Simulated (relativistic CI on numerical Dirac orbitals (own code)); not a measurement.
Calculated at this level of theory: Dirac-Coulomb-Breit CI, separate exchange-only KLI orbitals for each configuration, QED by a radiative potential, unscaled Slater integrals (own radial code, finite nucleus).

The strongest absorption lines from the ground level of an ion, among the configurations computed and to levels below about 3180 eV (vacuum wavelength in Å, gf): 4.0027 (2.2), 4.0165 (4), 4.0166 (5.2), 4.0258 (0.9), 4.0365 (1.8), 4.2847 (0.5), 4.3322 (0.92), 20.882 (0.71).

Task: Which ion is it?
A. Th LXIV
B. At LVII
C. At LIX
D. Re XLIX

Result: C. At LIX has 27 electrons and the ground level 3s²3p⁶3d⁹ ²D5/2; the strongest line goes to 3s²3p⁶3d⁸4f ²F°7/2. The pattern of lines fixes the number of electrons, and along that sequence the line energies rise steadily with the charge (about as its square where n changes within one kind of shell, about linearly where n is kept but much faster in heavy ions where fine structure, which grows about as Z⁴, sets the gap, and irregularly where shells cross), which fixes Z. Configurations outside the model, such as inner-shell arrays, can give stronger lines. At this charge energies of transitions that change n are usually good to better than 1 %, and those within a shell (Δn = 0) to a few per cent.

LS names give the leading component of a level, which can be under half, so a name can repeat, a term be missing and a line seem to break the LS rules.

The calculation behind this took 0.77 s of wall time on one thread (processor not recorded).
